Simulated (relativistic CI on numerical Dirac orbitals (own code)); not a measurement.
Bh95+: computed level list

Calculated at this level of theory: Dirac-Coulomb-Breit CI, KLI orbitals optimised for each configuration, QED by a radiative potential, unscaled Slater integrals (own radial code, finite nucleus).

CI space (outside the closed core [Ne]): 3s2, 3s 3p, 3p2, 3s 3d, 3d2, 3p 3d, 3p 4s, 3s 4s, 3d 4s, 3s 4p, 3s 4d, 3s 4f, 3s 5s, 3s 5p, 4s2, 3s 5d, 3s 5f, 3s 5g, 3s 6s, 3s 6p, 3s 6d. Levels of other configurations are missing.

```tsv
No.	Configuration	Term	J	E (Ry)	%	Next component (%)	Landé g	Lifetime (s)
1	3s2	1S	0	0.000	99			
2	3s 3p	3P°	0	19.046	100			
3	3s 3p	3P°	1	21.065	68	32 1P°	1.294	2.13e-11
4	3p2	3P	0	45.006	67	33 1S		3.53e-12
5	3s 3p	3P°	2	192.689	100		1.465	1.59e-11
6	3s 3p	1P°	1	197.073	68	32 3P°	1.130	8.79e-15
7	3p2	1D	2	215.509	41	21 3s 3d 3D	1.100	2.12e-13
8	3p2	3P	1	216.678	97	3 3s 3d 3D	1.446	1.31e-14
9	3s 3d	3D	1	217.696	97	3 3p2 3P	0.497	1.38e-14
10	3s 3d	3D	2	220.522	43	25 3p2 1D	1.103	7.00e-15
11	3p 3d	3F°	2	237.847	75	20 1D°	0.729	7.73e-12
12	3p 3d	3D°	1	242.552	51	32 1P°	0.803	1.18e-14
13	3s 3d	3D	3	250.710	100		1.301	4.84e-13
14	3s 3d	1D	2	252.717	64	35 3D	1.034	2.86e-13
15	3p 3d	3P°	2	273.519	48	35 3D°	1.261	4.53e-13
16	3p 3d	3F°	3	273.990	46	32 1F°	1.080	5.32e-13
17	3p2	3P	2	391.088	66	34 1D	1.299	5.96e-15
18	3p2	1S	0	393.478	67	33 3P		6.01e-15
19	3p 3d	3D°	2	413.439	53	21 1D°	1.028	6.82e-15
20	3p 3d	3F°	3	414.506	52	38 1F°	1.042	7.11e-15
21	3p 3d	3P°	1	414.636	55	39 3D°	1.049	6.76e-15
22	3p 3d	3P°	0	414.676	100			6.71e-15
23	3d2	3F	2	437.135	69	27 1D	0.759	7.97e-15
24	3d2	3P	0	440.472	63	37 1S		7.64e-15
25	3p 3d	3F°	4	445.177	100		1.220	1.24e-14
26	3p 3d	1D°	2	446.515	45	43 3P°	1.190	1.16e-14
27	3p 3d	3D°	3	448.499	69	30 1F°	1.200	1.17e-14
28	3p 3d	1P°	1	450.061	62	28 3P°	1.061	1.12e-14
29	3d2	3F	3	469.719	100		1.053	1.56e-14
30	3d2	3P	2	471.065	50	26 1D	1.141	1.51e-14
```

Energies count from the lowest computed level; ° marks odd parity; lifetimes are radiative, by E1, M1, E2, M2 decay to levels of this space only; some are left blank where a channel outside the calculation adds to the decay or the decay crosses a small, uncertain gap.

The mean weight of the leading LS term, summed over parents, in these 30 levels is 71 %, and that of the leading jj configuration (from the same eigenvectors) 97 %, so jj coupling describes them better and the LS labels are nominal.

At this charge energies of transitions that change n are usually good to better than 1 %, and those within a shell (Δn = 0) to a few per cent.

LS names give the leading component of a level, which can be under half, so a name can repeat, a term be missing and a line seem to break the LS rules.

The run behind this took 0.95 s on one thread (processor not recorded).
